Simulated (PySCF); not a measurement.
Isomers of C5H10P2Se, from PBE0-D3(BJ)/def2-SVP geometry optimisation, gas phase (PySCF). One conformer each, no zero-point energy, no frequencies.

Problem. Which is lower in electronic energy at this level?
A. `[CH3:1][C:2]1=[CH:3][CH2:4][P@:5]([PH2:6])(=[Se:7])[CH2:8]1` with C4–P5–P6–H -87° and 180°, C2–C3–C4–P5 -17°, C3–C4–P5–P6 -80°, C4–P5–C8–C2 -22°, C1–C2–C8–P5 -163°: A = 1581, B = 601.6, C = 522.3 MHz, dipole 4.09 D
B. `[CH2:1]=[CH:2][P:3](=[Se:4])([CH:5]=[CH2:6])[CH2:7][PH2:8]` with C1–C2–P3–Se4 111°, C2–P3–C5–C6 123°, C2–P3–C7–P8 172°, P3–C7–P8–H 155° and 60°: A = 954.4, B = 828.4, C = 634.0 MHz, dipole 4.13 D

Solution. A. That is `CC1=CC[P@](P)(=[Se])C1`, 37.0 kcal/mol below the other.

| SMILES | mapped SMILES | E (Eh) | relative (kcal/mol) | relative (kJ/mol) | dipole (D) |
| --- | --- | --- | --- | --- | --- |
| CC1=CC[P@](P)(=[Se])C1 | [CH3:1][C:2]1=[CH:3][CH2:4][P@:5]([PH2:6])(=[Se:7])[CH2:8]1 | -3279.42763 | 0.0 | 0.0 | 4.09 |
| C=CP(=[Se])(C=C)CP | [CH2:1]=[CH:2][P:3](=[Se:4])([CH:5]=[CH2:6])[CH2:7][PH2:8] | -3279.36863 | 37.0 | 154.9 | 4.13 |

Run times: of two timed runs behind this (PBE0-D3(BJ)/def2-SVP geometry optimisation; inputs of 18 atoms), the shorter took 3.5 min of wall time and the longer 9.9 min, on one thread of AMD EPYC 7R43 or Arm Neoverse N1. The hosts were shared with other jobs.
